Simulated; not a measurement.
Cm II, 95 electrons, occupied as [Rn] 5f7 7s2.

Method: non-relativistic Kohn-Sham, r2SCAN, spin-polarised, spherical densities, point nucleus; open shells are filled with parallel spins first (spin-orbit coupling, left out, can overturn this in heavy ions); meta-GGA in the generalised Kohn-Sham scheme; relativity is left out, which matters for an element this heavy; computed with a radial shooting solver on a logarithmic mesh with Libxc functionals.

Energy parts (eV):
| part | energy |
|---|---|
| total | -772735.77 |
| kinetic | 772587.70 |
| electron-nucleus | -1832163.70 |
| Hartree | 299555.73 |
| exchange-correlation | -12715.50 |

Orbitals (lengths in bohr, moments of r in powers of bohr; r(max) is where P^2 peaks):
orbital,occ.,eigenvalue (eV),r(max),<r^2>
1s up,1,-109861.1,0.01046,0.0003313
1s down,1,-109861.1,0.01046,0.0003313
2s up,1,-19262.22,0.05650,0.005070
2s down,1,-19262.18,0.05650,0.005070
2p up,3,-18656.98,0.04372,0.003720
2p down,3,-18656.96,0.04372,0.003720
3s up,1,-4941.934,0.1522,0.03033
3s down,1,-4940.114,0.1522,0.03033
3p up,3,-4643.822,0.1425,0.02763
3p down,3,-4642.187,0.1425,0.02762
3d up,5,-4087.504,0.1110,0.02083
3d down,5,-4086.369,0.1110,0.02083
4s up,1,-1289.102,0.3299,0.1339
4s down,1,-1288.866,0.3300,0.1339
4p up,3,-1148.667,0.3263,0.1339
4p down,3,-1148.342,0.3264,0.1339
4d up,5,-886.8162,0.3134,0.1317
4d down,5,-886.2469,0.3135,0.1316
4f up,7,-523.8175,0.2642,0.1209
4f down,7,-522.6097,0.2644,0.1208
5s up,1,-294.6115,0.6730,0.5578
5s down,1,-289.1207,0.6706,0.5531
5p up,3,-238.6241,0.6913,0.6041
5p down,3,-232.8194,0.6885,0.5989
5d up,5,-139.9471,0.7358,0.7380
5d down,5,-133.6063,0.7322,0.7337
6s up,1,-50.4629,1.429,2.709
6s down,1,-47.1181,1.454,2.867
6p up,3,-34.2316,1.555,3.378
6p down,3,-31.7193,1.589,3.604
5f up,7,-25.7856,0.8733,1.437
7s up,1,-9.3713,3.582,17.56
7s down,1,-8.9248,3.726,19.00

The highest occupied level is 7s down at -8.925 eV. The density falls to 0.001 e/bohr^3 at r = 5.22 bohr. The spin density at the nucleus is 2.115 e/bohr^3 (1s 0.007, 2s -0.397, 3s -2.124, 4s 1.529, 5s -7.914, 6s 9.802, 7s 1.213).

Empty levels of this run are not shown, since the potential may be unsettled where no density lies.

Timing: the calculation behind this needed 0.76 s of wall time on one thread (processor not recorded).
